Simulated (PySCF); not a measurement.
Start geometry of W(C2H2)(CO)5 (`[O+]#[C-]->[W]1(<-[C-]#[O+])(<-[C-]#[O+])(<-[C-]#[O+])(<-[C-]#[O+])<-[CH]#[CH]->1`) from GFN2-xTB (Å):
```
atom  x, y, z in Å
W1     0.062   -0.076   -0.275
C2     0.022    0.594    2.037
C3    -0.112   -0.620    2.015
H4     0.218    1.616    2.379
H5    -0.140   -1.635    2.354
C6    -0.006    0.017   -2.271
O7     0.035   -0.001   -3.405
C8     2.051   -0.078   -0.331
O9     3.132   -0.131   -0.369
C10   -2.011    0.088   -0.296
O11   -3.162    0.140   -0.416
C12    0.109    2.001   -0.308
O13    0.059    3.166   -0.390
C14   -0.140   -1.989   -0.312
O15   -0.149   -3.167   -0.369
```

Task: What comes out of this run: PySCF 2.14.0, PBE0-D3(BJ)/def2-SVP geometry optimisation, gas phase, def2 core potentials past Kr?

Result: 
```
atom  x, y, z in Å
W1    -0.0027   -0.0056   -0.2756
C2     0.0439    0.6168    1.9700
C3    -0.0416   -0.6320    1.9704
H4     0.1133    1.5944    2.4288
H5    -0.1072   -1.6123    2.4235
C6    -0.0148   -0.0014   -2.3032
O7    -0.0235    0.0010   -3.4512
C8     2.0630   -0.1365   -0.2362
O9     3.2040   -0.2061   -0.2275
C10   -2.0692    0.1278   -0.2245
O11   -3.2099    0.2014   -0.2146
C12    0.1336    2.0552   -0.4089
O13    0.2056    3.1918   -0.4956
C14   -0.1312   -2.0668   -0.4130
O15   -0.1959   -3.2039   -0.4984
```

The energy falls by 0.904 eV over 12 energy and gradient evaluations, the largest force component goes from 0.1775 to 3.6e-04 Eh/bohr, and the atoms move by 0.120 Å rms after alignment. The bond that changes most is W1–C14 (ends: tungsten bonded to 7 C; carbon bonded to O and W), which lengthens by 0.146 Å. Bonds longer at the end by more than 0.005 Å: 7 of 15; shorter: 8. Among the angles that change most is W1–C3–H5, from 121.8° to 130.4°. Among the dihedrals that turn most is C8–W1–C2–H4, from 77° to 90°. Rotational constants go from 662.9, 650.6, 595.2 to 647.8, 637.8, 575.2 MHz. The orientation of the end geometry is arbitrary; only internal coordinates are fixed.

The run used 210 basis functions and 101 SCF cycles in all.

No PBE0-D3(BJ)/def2-SVP frequencies stand behind this structure, so it isn't proved a minimum.

Cost: the PBE0-D3(BJ)/def2-SVP geometry optimisation behind this (15 atoms in its input) took 15 min of wall time on one thread of AMD EPYC, with a peak memory of 1.1 GiB. The host was shared, so the time is rough.
